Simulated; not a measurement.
The numbers below are computed, except where a source is named.
Species: Ho18+. Configuration: [Kr] 4d10 4f3 (the NIST ground configuration). Code: a radial shooting solver on a logarithmic mesh with Libxc functionals. Model: scalar-relativistic Kohn-Sham, BLYP, spin-polarised, spherical densities, finite nucleus; open shells are filled with parallel spins first (spin-orbit coupling, left out, can overturn this in heavy ions); Fermi nuclear charge, rms radius 5.2022 fm.

Normalised radial functions P(r) = r R(r), r in bohr:

r         4s down
0.001787   0.1915
0.002031   0.2102
0.00229    0.2288
0.002603   0.2496
0.002958   0.2714
0.003336   0.2925
0.003791   0.3153
0.004274   0.3366
0.004858   0.3586
0.005521   0.3792
0.006225   0.3962
0.007075   0.4110
0.007978   0.4204
0.009067   0.4240
0.01031    0.4193
0.01162    0.4055
0.01321    0.3787
0.01489    0.3406
0.01692    0.2842
0.01923    0.2103
0.02169    0.1248
0.02465    0.0171
0.02779   -0.0970
0.03158   -0.2282
0.0359    -0.3618
0.04047   -0.4798
0.046     -0.5855
0.05228   -0.6552
0.05895   -0.6736
0.067     -0.6292
0.07554   -0.5190
0.08585   -0.3263
0.09758   -0.0657
0.11       0.2190
0.125      0.5290
0.141      0.7813
0.1602     0.9567
0.1821     0.9857
0.2053     0.8508
0.2334     0.5317
0.2631     0.0982
0.2991    -0.4417
0.3399    -0.9705
0.3832    -1.3715
0.4356    -1.6277
0.4911    -1.6780
0.5582    -1.5439
0.6344    -1.2726
0.7153    -0.9623
0.8129    -0.6411
0.9166    -0.3936
1.042     -0.2065
1.184     -0.0942
1.335     -0.0392
1.517     -0.0130
1.711     -0.0039
1.944     -0.0008

4s down: eigenvalue -837.65 eV, 3 radial nodes at r = 0.0251, 0.100, 0.270 bohr, <r> = 0.505 bohr, 90 % of the charge inside 0.721 bohr.

Time and hardware: the run behind this took 0.21 s of wall time on one thread (processor not recorded).
